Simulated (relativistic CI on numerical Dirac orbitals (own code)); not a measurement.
Forbidden transitions in Md XXXVIII

Method of calculation: Dirac-Coulomb-Breit CI, KLI orbitals optimised for each configuration, QED by a radiative potential, unscaled Slater integrals (own radial code, finite nucleus).

CI space (outside the closed core [Kr] 4d10): 4f14.5s2.5p2, 4f14.5s.5p3, 4f14.5s2.5p.5d, 4f14.5p4, 4f14.5s2.5d2, 4f14.5s.5p2.5d, 4f14.5s2.5p.5f, 4f14.5s2.5p.5g, 4f14.5s.5p2.5f, 4f14.5p2.5d2, 4f14.5s2.5f2, 4f12.5s2.5p4, 4f14.5p3.5d, 4f13.5s2.5p3, 4f14.5s.5p.5d2, 4f14.5s2.5d.5f, 4f14.5s.5p2.5g, 4f14.5s2.5p.6s, 4f13.5s.5p4, 4f14.5s2.5d.6s, 4f14.5s2.5g2, 4f14.5p2.5f2, 4f14.5s2.5p.6p, 4f14.5s2.5d.5g, 4f14.5p3.5f, 4f14.5s.5p.5d.5f, 4f13.5s.5p3.5d, 4f14.5p3.6s, 4f13.5s2.5p.5d2, 4f14.5s.5p.5d.6s, 4f13.5s2.5p2.5d, 4f14.5s2.5f.6s, 4f14.5s.5p2.6s, 4f14.5s2.5p.6d, 4f14.5p2.5g2, 4f14.5s2.6s2. Levels of other configurations are missing.

```csv
λ vac (Å),Lower,Upper,Type,A (s⁻¹),E lower (eV),E upper (eV)
25.704,4f14.5s2.5p2 3P_2 [7],4f13.5s2.5p3 3D_1 [387],E2,2.13e+07,263.332,745.678
25.757,4f14.5s2.5p2 3P_2 [7],4f13.5s2.5p3 1G_4 [385],E2,2.23e+07,263.332,744.688
25.833,4f14.5s2.5p2 3P_2 [7],4f13.5s2.5p3 3F_2 [382],E2,3.54e+07,263.332,743.278
25.936,4f14.5s2.5p2 3P_2 [7],4f13.5s2.5p3 3F_3 [371],E2,1.33e+07,263.332,741.377
26.173,4f14.5s2.5p2 3P_1 [2],4f13.5s2.5p3 5F_1 [123],E2,5.52e+07,128.844,602.549
26.212,4f14.5s2.5p2 1S_0 [8],4f13.5s2.5p3 3F_2 [382],E2,1.57e+07,270.270,743.278
26.747,4f14.5s2.5p2 3P_2 [7],4f13.5s2.5p3 1D_2 [321],E2,2.86e+07,263.332,726.878
26.982,4f14.5s2.5p2 3P_2 [7],4f13.5s2.5p3 3F_3 [314],E2,1.09e+08,263.332,722.835
27.016,4f14.5s2.5p2 3P_2 [7],4f13.5s2.5p3 3F_4 [313],E2,1.83e+08,263.332,722.265
27.153,4f14.5s2.5p2 1S_0 [8],4f13.5s2.5p3 1D_2 [321],E2,1.00e+08,270.270,726.878
86.373,4f13.5s2.5p3 5F_2 [122],4f13.5s2.5p3 3D_1 [387],M1,1.13e+07,602.133,745.678
87.528,4f13.5s2.5p3 5F_5 [96],4f13.5s2.5p3 3G_5 [318],M1,1.56e+07,582.321,723.971
87.667,4f14.5s2.5p2 3P_1 [2],4f14.5s2.5p2 1S_0 [8],M1,2.26e+07,128.844,270.270
87.715,4f13.5s2.5p3 3F_4 [97],4f13.5s2.5p3 3G_5 [318],M1,4.68e+06,582.622,723.971
87.884,4f13.5s2.5p3 3H_4 [125],4f13.5s2.5p3 1G_4 [385],M1,1.61e+07,603.611,744.688
89.659,4f14.5s2.5p2 1D_2 [3],4f14.5s2.5p2 1S_0 [8],E2,7.96e+06,131.986,270.270
90.102,4f13.5s2.5p3 3H_5 [129],4f13.5s2.5p3 1G_4 [385],M1,4.50e+06,607.083,744.688
90.102,4f13.5s2.5p3 3H_5 [129],4f13.5s2.5p3 1G_4 [385],E2,4.52e+06,607.083,744.688
90.314,4f13.5s2.5p3 3G_5 [102],4f13.5s2.5p3 3G_5 [318],M1,1.68e+06,586.690,723.971
90.314,4f13.5s2.5p3 3G_5 [102],4f13.5s2.5p3 3G_5 [318],E2,2.65e+06,586.690,723.971
90.512,4f13.5s2.5p3 3H_6 [104],4f13.5s2.5p3 3G_5 [318],E2,4.00e+06,586.990,723.971
90.512,4f13.5s2.5p3 3H_6 [104],4f13.5s2.5p3 3G_5 [318],M1,4.30e+06,586.990,723.971
91.930,4f13.5s2.5p3 3G_5 [32],4f13.5s2.5p3 3H_6 [104],E2,2.89e+06,452.123,586.990
91.930,4f13.5s2.5p3 3G_5 [32],4f13.5s2.5p3 3H_6 [104],M1,3.32e+06,452.123,586.990
92.190,4f14.5s2.5p2 3P_1 [2],4f14.5s2.5p2 3P_2 [7],E2,2.08e+06,128.844,263.332
92.190,4f14.5s2.5p2 3P_1 [2],4f14.5s2.5p2 3P_2 [7],M1,1.01e+07,128.844,263.332
92.772,4f13.5s2.5p3 3G_4 [44],4f13.5s2.5p3 3H_5 [129],E2,2.87e+06,473.439,607.083
92.772,4f13.5s2.5p3 3G_4 [44],4f13.5s2.5p3 3H_5 [129],M1,3.17e+06,473.439,607.083
93.937,4f14.5s2.5p2 3P_0 [1],4f14.5s2.5p2 1D_2 [3],E2,2.52e+06,0.000,131.986
94.395,4f14.5s2.5p2 1D_2 [3],4f14.5s2.5p2 3P_2 [7],E2,4.54e+06,131.986,263.332
94.395,4f14.5s2.5p2 1D_2 [3],4f14.5s2.5p2 3P_2 [7],M1,9.88e+06,131.986,263.332
94.442,4f13.5s2.5p3 3F_4 [36],4f13.5s2.5p3 3H_6 [104],E2,1.74e+06,455.710,586.990
94.734,4f13.5s2.5p3 3G_3 [142],4f13.5s2.5p3 1G_4 [385],M1,5.64e+06,613.811,744.688
95.163,4f13.5s2.5p3 3F_2 [146],4f13.5s2.5p3 3D_1 [387],M1,8.80e+06,615.392,745.678
95.227,4f13.5s2.5p3 3G_5 [32],4f13.5s2.5p3 5F_5 [96],M1,1.33e+07,452.123,582.321
95.584,4f13.5s2.5p3 3G_4 [117],4f13.5s2.5p3 3G_5 [318],M1,6.29e+06,594.259,723.971
96.228,4f14.5s2.5p2 3P_0 [1],4f14.5s2.5p2 3P_1 [2],M1,1.25e+07,0.000,128.844
97.886,4f13.5s2.5p2.5d 3H°_6 [148],4f13.5s2.5p2.5d 3K°_8 [379],E2,2.06e+06,616.291,742.954
97.926,4f13.5s2.5p3 3F_4 [36],4f13.5s2.5p3 5F_5 [96],M1,5.73e+06,455.710,582.321
98.564,4f14.5s2.5p.5d 3P°_2 [10],4f14.5s2.5p.5d 3F°_4 [26],E2,1.49e+06,293.270,419.060
98.906,4f14.5s2.5p.5d 3F°_3 [11],4f14.5s2.5p.5d 3F°_4 [26],E2,9.23e+05,293.704,419.060
98.906,4f14.5s2.5p.5d 3F°_3 [11],4f14.5s2.5p.5d 3F°_4 [26],M1,9.61e+06,293.704,419.060
542.91,4f13.5s2.5p2.5d 3I°_7 [306],4f13.5s2.5p2.5d 3K°_8 [379],M1,7.37e+04,720.117,742.954
```

Terms are leading LS components. Brackets give the number of a level in order of energy, since labels repeat. The list gives strong lines, with weight on those to low levels, among the lowest 400 of 3072 levels, so that lines to higher ones, which can be the strongest, are missing. Levels whose partners in the same complex of configurations lie outside the list can be far off, and so can their lines. Rates are taken at the computed energies, electric ones in the length gauge.

At this charge energies of transitions that change n are usually good to better than 1 %, and those within a shell (Δn = 0) to a few per cent.

LS names give the leading component of a level, which can be under half, so a name can repeat, a term be missing and a line seem to break the LS rules.

Run time: the run behind this took 4.4 s (wall time) on one thread (processor not recorded).
